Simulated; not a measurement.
All-electron atom: At II in [Xe] 4f14 5d10 6s1 6p4 6d1 (not the ground configuration). Calculated with a radial shooting solver on a logarithmic mesh with Libxc functionals: Dirac Kohn-Sham, PBE, spin-unpolarised, spherical densities, point nucleus; open shells are shared between the two j in proportion to 2j + 1.

Radial electron density D(r) = 4 pi r^2 rho(r):

r (bohr),D(r) (e/bohr)
0.001312,22.28
0.001539,27.54
0.001806,33.80
0.002119,41.17
0.002487,49.68
0.002919,59.31
0.003425,69.91
0.00402,81.19
0.004717,92.71
0.005535,103.8
0.006496,113.6
0.007623,121.2
0.008946,125.8
0.0105,126.8
0.01232,124.4
0.01446,119.6
0.01697,114.5
0.01991,111.8
0.02336,114.2
0.02742,123.1
0.03217,136.9
0.03776,151.5
0.04431,160.4
0.052,159.1
0.06102,147.9
0.07161,134.3
0.08403,128.3
0.0994,135.9
0.1167,149.1
0.1369,152.6
0.1606,136.8
0.1885,109.6
0.2212,90.93
0.2596,92.12
0.3047,103.0
0.3575,103.4
0.4195,85.50
0.4923,59.79
0.5778,40.70
0.678,32.36
0.7957,29.08
0.9337,24.74
1.096,18.35
1.286,12.12
1.509,7.776
1.771,5.307
2.078,3.865
2.439,2.771
2.862,1.819
3.358,1.072
3.941,0.5841
4.625,0.3092
5.427,0.1620
6.369,0.08016
7.474,0.03452
8.771,0.01191
10.29,0.003067
12.08,0.0005568

D(r) has 4 maxima, at r = 0.0102, 0.0472, 0.130, 0.333 bohr, and minima at 0.0202, 0.0834, 0.236 bohr, inside which lie 2.05, 10.98, 30.05 electrons.

Cost: the run behind this took 0.21 s of wall time on one thread (processor not recorded).
